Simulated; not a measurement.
C₉H₁₆⁺, a cluster cut from hexagonal diamond, relaxed as a doublet with UKS PBE-D4/def2-SVP, starting from the PBE-D4/def2-SVP geometry of the neutral singlet. Force threshold 0.03 eV/Å.

Start:

```xyz
25

C     0.887    0.948   -0.748
C     0.680    0.935    0.779
C    -1.736    1.100   -0.119
C    -0.835    1.101    1.125
C     1.268   -0.376    1.342
C     0.097   -0.218   -1.374
C    -1.428   -0.071   -1.063
C     0.676   -1.545   -0.840
C     0.641   -1.619    0.693
H     0.570    1.919   -1.182
H     1.968    0.843   -0.985
H     1.244    1.781    1.225
H    -1.606    2.058   -0.667
H    -2.805    1.076    0.184
H    -0.996    2.040    1.695
H    -1.155    0.283    1.807
H     2.366   -0.380    1.161
H     1.134   -0.412    2.446
H     0.241   -0.200   -2.474
H    -1.999    0.057   -2.006
H    -1.810   -1.014   -0.612
H     1.729   -1.639   -1.190
H     0.125   -2.406   -1.278
H    -0.413   -1.723    1.035
H     1.156   -2.538    1.046
```

```tsv
step	energy (eV)	largest force component (eV/Å)	SCF passes
1	-9566.1180	1.490	52
2	-9566.3401	0.647	24
3	-9566.3759	0.460	25
4	-9566.3940	0.259	25
5 (rejected)	-9566.3890	0.260	24
6	-9566.4098	0.095	24
7 (rejected)	-9566.3959	0.286	24
8	-9566.4125	0.023	25
```

Force components are those of the run's own axes.

End:

```
atom   x (Å)   y (Å)   z (Å)
  C1   0.887   0.890  -0.717
  C2   0.650   0.948   0.786
  C3  -1.752   1.071  -0.099
  C4  -0.831   1.144   1.118
  C5   1.296  -0.405   1.361
  C6   0.065  -0.210  -1.375
  C7  -1.431  -0.042  -1.095
  C8   0.701  -1.583  -0.837
  C9   0.645  -1.597   0.680
 H10   0.504   1.864  -1.135
 H11   1.962   0.819  -0.971
 H12   1.265   1.733   1.280
 H13  -1.639   2.044  -0.651
 H14  -2.818   1.048   0.202
 H15  -0.981   2.105   1.657
 H16  -1.160   0.386   1.870
 H17   2.388  -0.376   1.171
 H18   1.143  -0.395   2.459
 H19   0.248  -0.276  -2.470
 H20  -1.985   0.121  -2.046
 H21  -1.862  -1.002  -0.721
 H22   1.744  -1.649  -1.206
 H23   0.124  -2.409  -1.300
 H24  -0.397  -1.733   1.036
 H25   1.235  -2.496   1.002
```

By distances, no bond broke or formed. The bond that changes most is C6–C8, from 1.54 to 1.61 Å (atoms count from 1).

No frequencies were taken in this run, so the end may be a saddle point.

Run time 37 s (2 threads of AMD EPYC 7R13 on a shared host and a share (18 GiB) of an NVIDIA H100 80GB HBM3), peak host memory 0.85 GiB.
